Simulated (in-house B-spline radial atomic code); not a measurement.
Lr⁺. Computed with a B-spline radial atomic code. Model: all-electron spherical atom, spin shells full or empty, radial basis limit, no spin-orbit coupling, Breit or QED, empty-state partial waves extrapolated as (l+1/2)^-4, RPA, G0W0 and static COHSEX of the highest shell as one setting changes (uncorrelated shells keep exact exchange).

Empty levels are discrete states of a finite basis, so the steps are uneven.

Without the two-electron picture change, core correlation of heavy ions comes too large.

Given: element Lr; charge 1; filled core Rn; hamiltonian one-electron scalar X2C; mean-field start PBE0; highest l of empty states 9; nuclear rms radius 5.9465 fm; lowest nl shells left uncorrelated 15; highest mean-field shell 7s; box radius 23.78 bohr.

Shell: 5f 7 7, 7s 1 1 (electrons up and down).

```
highest empty level kept (hartree)  RPA correlation energy (hartree)  G0W0 level (eV)  G0W0 minus most complete (meV)  COHSEX level (eV)  linearised minus solved G0W0 (meV)
                              1.33                          -0.13729           -14.09                           385.6            -15.366                                   7
                              2.67                          -0.24036          -14.234                             242            -15.643                                 7.4
                              4.67                          -0.43265          -14.342                           133.7            -15.822                                 7.6
                                 8                                 ?                ?                               ?                  ?                                   ?
                             13.33                          -0.77135          -14.438                            37.8            -16.038                                 7.9
                                24                                 ?                ?                               ?                  ?                                   ?
                                40                          -0.91376          -14.465                            10.5            -16.128                                   8
                                80                          -0.96107          -14.474                               2            -16.153                                 8.1
                               160                          -0.97275          -14.475                             0.5            -16.159                                 8.1
                            333.33                           -0.9752          -14.476                             0.1             -16.16                                 8.1
                               800                          -0.97569          -14.476                               0            -16.161                                 8.1
                            2666.7                          -0.97587          -14.476                               0            -16.161                                 8.1
```

(1) What follows for highest empty level kept = 24?

(2) What follows for highest empty level kept = 8?

Results:

(1) RPA correlation energy -0.85913 hartree; G0W0 level -14.456 eV; G0W0 minus most complete 19.6 meV; COHSEX level -16.099 eV; linearised minus solved G0W0 8 meV.

(2) RPA correlation energy -0.69224 hartree; G0W0 level -14.409 eV; G0W0 minus most complete 66.4 meV; COHSEX level -15.956 eV; linearised minus solved G0W0 7.8 meV.

Run times: 12 timed runs behind this took 1.8 to 2.3 s of wall time each (median 2.1 s), on one thread of Arm Neoverse N1. The hosts were shared with other jobs.
